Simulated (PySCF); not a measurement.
## Finite-field polarisability of S⁻ (sulfur, charge -1)

[Ne] 3s2 3p5, 2P determinant. All numbers are calculated (PySCF 2.14, the spin-free X2C one-electron Hamiltonian (Gaussian nucleus), in aug-cc-pCVTZ-DK). Frozen: [Ne]. Energy changes in a uniform field (μhartree):

| axis | F (au) | HF | MP2 | CCSD | CCSD(T) |
| --- | --- | --- | --- | --- | --- |
| x | 0.0025 | -98.508 | -105.998 | -105.753 | -107.687 |
| x | 0.005 | -394.155 | -424.156 | -423.191 | -430.939 |
| y | 0.0021 | -95.509 | -104.777 | -104.013 | -106.976 |
| y | 0.0042 | -382.264 | -419.354 | -416.327 | -428.190 |

By symmetry the remaining axis equals y.

Derive α along x at CCSD(T) from the two fields.

With ΔE = −αF²/2 − γF⁴/24, α = −(16 ΔE(F) − ΔE(2F))/(6F²) = 34.45 bohr³.

And the mean polarisability at each level?

The components xx, yy, zz at CCSD(T) are 34.45, 48.50, 48.50, the third axis being equal by symmetry to one of the two computed. Means: HF 39.38, MP2 42.98, CCSD 42.72, CCSD(T) 43.82 bohr³.

The polarisability of an anion needs two sets of diffuse s and p functions; this basis lacks them, so these values show the method and not the converged property.
